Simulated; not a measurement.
Several starts with the same atoms were relaxed. [GeH5Si]+. Multiplicity 1 throughout.

Start A:

```xyz
7

Si    -1.2678     0.1509     0.0022
Ge     1.2595    -0.1492    -0.0097
H     -1.6450    -0.7608    -1.0924
H     -1.3714     1.5884    -0.2691
H     -1.5508    -0.2997     1.3677
H      2.1546    -1.4062     0.2059
H      2.4208     0.8766    -0.2047
```
Charge +1, spin multiplicity 1.

Calculation: PBE/def2-TZVP, restricted.

|  | start | first stationary point | final structure | point group; torsions H3-Si1-Ge2-H6 (°) | ΔE (kcal/mol) |
|---|---|---|---|---|---|
| A | torsions set: H3-Si1-Ge2-H6 = -60 deg | first-order saddle (Cs; mode on H; against the end: another conformation, H–Ge–Si–H torsions 1/57/59/120/123/179° against 30/88/155°) | same bonds | Cs; -88 | 0.0 |
| B | torsions set: H3-Si1-Ge2-H6 = 90 deg | minimum | same bonds | Cs; 89 | 0.0 |
| C | torsions set: H3-Si1-Ge2-H6 = 120 deg | first-order saddle (Cs; mode on H; against the end: another conformation, H–Ge–Si–H torsions 1/58/59/121/123/179° against 30/88/154/155°) | same bonds | Cs; 88 | 0.0 |
| D | reference geometry (rough xTB geometry) | minimum | same bonds | Cs; -30 | 0.0 |
| E | torsions set: H3-Si1-Ge2-H6 = 180 deg | first-order saddle (Cs; mode on H; against the end: another conformation, H–Ge–Si–H torsions 1/58/59/121/122/180° against 30/88/154/155°) | same bonds | Cs; 155 | 0.0 |
| F | torsions set: H3-Si1-Ge2-H6 = 0 deg | first-order saddle (Cs; mode on H; against the end: another conformation, H–Ge–Si–H torsions 0/58/59/121/122/180° against 30/88/154/155°) | same bonds | Cs; -30 | 0.0 |
| G | torsions set: H3-Si1-Ge2-H6 = 60 deg | first-order saddle (Cs; mode on H; against the end: another conformation, H–Ge–Si–H torsions 1/57/59/120/123/179° against 30/88/154/155°) | same bonds | Cs; 30 | 0.0 |
| H | flat 2D drawing taken as the geometry | minimum | same bonds | Cs; -88 | 0.0 |

A symmetric start tends to keep its symmetry and may stop on a saddle point; such points were followed down their imaginary modes. ΔE is the electronic energy of the final structure above the lowest one found. Bonds are judged by distance (1.2 times the sum of covalent radii, 1.32 for bridging hydrogen, 1.5 where pieces are held stiffly; atoms across a flat four-ring of two O, N, S or halogen bridges, and doubly bridged s-block atoms, are not joined). These are local relaxations, not a global search.
H: The run left the plane of its flat start without a push: numerical noise or an electronic solution of lower symmetry broke it.
